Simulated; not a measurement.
Values are calculated unless marked as measured or tabulated.
Correlation energies from several functionals, in hartree. Species: Ge2+ [Ar] 3d10 4s2; W21+ [Kr] 4d10 4f7; Cn [Rn] 5f14 6d10 7s2; Rb [Kr] 5s1. Level of theory: non-relativistic Kohn-Sham, exchange-only LDA, spin-polarised, spherical densities, point nucleus (a radial shooting solver on a logarithmic mesh with Libxc functionals). Every spin shell is full or empty, so the densities are truly spherical. Functionals are evaluated on that one density, not self-consistently.

functional     Ge2+     W21+       Cn       Rb
PW92        -2.7661  -6.0388  -12.201  -3.3423
VWN5        -2.7791  -6.0629  -12.248  -3.3574
PZ          -2.7625  -6.0362  -12.219  -3.3404
Chachiyo    -2.7256  -5.9725  -12.082  -3.2947
PBEsol      -1.6670  -3.7370  -8.2389  -2.0525
LYP         -1.4781  -2.9595  -6.2563  -1.7818
P86         -1.6543  -3.8187  -8.2904  -2.0465
OP (B88)    -1.4259  -2.9364  -6.1727  -1.7189
TPSS        -1.4579  -3.3244  -7.4112  -1.7976
r2SCAN      -1.4807  -3.3082  -7.4752  -1.8123
B95         -1.7601  -4.2997  -9.2830  -2.1606
Tao-Mo      -1.3893  -3.2417  -7.2878  -1.7162

Run times: 4 timed runs behind this took 0.24 to 0.52 s of wall time each, on one thread (processor not recorded).
